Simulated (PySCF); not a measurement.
Compound: Ga(OEt2)Et3, C10H25GaO.
Structure used (PBE0-D3(BJ)/def2-SVP), in Å, numbered top down from 1:
```
atom  x, y, z in Å
Ga1    0.027    0.320   -1.008
O2     0.001    0.470    1.166
C3     1.161    0.705    1.957
C4     1.851   -0.574    2.372
C5    -1.265    0.608    1.798
C6    -1.598   -0.524    2.743
H7     0.868    1.310    2.833
H8     1.837    1.320    1.345
H9     1.222   -1.190    3.030
H10    2.113   -1.173    1.488
H11    2.782   -0.337    2.911
H12   -1.299    1.585    2.314
H13   -1.993    0.650    0.975
H14   -0.927   -0.548    3.614
H15   -2.624   -0.399    3.119
H16   -1.536   -1.492    2.224
C17    2.002    0.385   -1.314
C18    2.334    0.094   -2.778
H19    2.520   -0.345   -0.668
H20    2.398    1.378   -1.035
H21    3.418    0.128   -2.989
H22    1.981   -0.905   -3.085
H23    1.857    0.820   -3.458
C24   -1.039    1.951   -1.461
C25   -2.516    1.717   -1.769
H26   -0.547    2.420   -2.333
H27   -0.926    2.689   -0.646
H28   -3.051    2.641   -2.050
H29   -2.650    1.004   -2.599
H30   -3.059    1.288   -0.910
C31   -0.873   -1.459   -1.144
C32   -0.082   -2.622   -0.554
H33   -1.065   -1.640   -2.217
H34   -1.877   -1.401   -0.687
H35   -0.589   -3.596   -0.670
H36    0.909   -2.719   -1.027
H37    0.101   -2.483    0.525
```

Computed at PBE0/pcSseg-1 (pcSseg-2 on Ga) (PySCF, non-relativistic), with Q(69Ga) = 0.171 b, Q(17O) = −0.0256 b: Ga1, 69Ga (I = 3/2): χzz = 131.7 MHz, η = 0.006; O2, 17O (I = 5/2): χzz = 12.35 MHz, η = 0.798.

(1) Find the zero-field quadrupole resonance frequencies of 69Ga at Ga1.

(2) Where would the pure quadrupole (NQR) lines of 17O at O2 fall for the rigid, isolated species?

Results:

(1) From ν = (|χ|/2)√(1 + η²/3): ν = 65.84 MHz (gallium bonded to 3 C and O).

(2) From the eigenvalues of H = χ/[4I(2I − 1)] × [3Iz² − I(I + 1) + η(Ix² − Iy²)], steps between neighbouring levels, labelled as for η = 0: ±1/2↔±3/2 2.848 MHz, ±3/2↔±5/2 3.377 MHz (oxygen bonded to 2 C and Ga).

In a crystal, neighbours and librations shift these lines. The calculation is non-relativistic, for gallium too. The basis is small and wasn't made for field gradients, so the couplings can be 20 % off.

One conformer stands for the species.

Timing: the PBE0/pcSseg-1 Ga:pcSseg-2 NMR shielding run behind this (37 atoms in its input) took 3.1 min of wall time on 2 threads of Intel Xeon Platinum 8375C, with a peak memory of 3.2 GiB. The host was shared, so the time is rough.
